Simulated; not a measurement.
Al4+, configuration [He] 2s2 2p5 (the NIST ground configuration). All-electron calculation, Dirac Kohn-Sham, SOGGA, spin-unpolarised, spherical densities, point nucleus; open shells fill j = l - 1/2 first. Program: a radial shooting solver on a logarithmic mesh with Libxc functionals.

Unscreened Slater integrals over Kohn-Sham orbitals (cm^-1). Large and small components are both included.

F0(2p3/2,2p3/2): 355400
F2(2p3/2,2p3/2): 163990
F0(2p3/2,2p1/2): 355990
G2(2p3/2,2p1/2): 164050
F0(2p3/2,2s1/2): 339600
G1(2p3/2,2s1/2): 202790
F0(2p3/2,1s1/2): 498830
G1(2p3/2,1s1/2): 68094
F0(2p1/2,2p1/2): 356600
F0(2p1/2,2s1/2): 340090
G1(2p1/2,2s1/2): 202780
F0(2p1/2,1s1/2): 500760
G1(2p1/2,1s1/2): 68512
F0(2s1/2,2s1/2): 329270
F0(2s1/2,1s1/2): 465200
G0(2s1/2,1s1/2): 37998
F0(1s1/2,1s1/2): 1717900

Cost: the calculation behind this took 0.06 s (wall time) on one thread (processor not recorded).
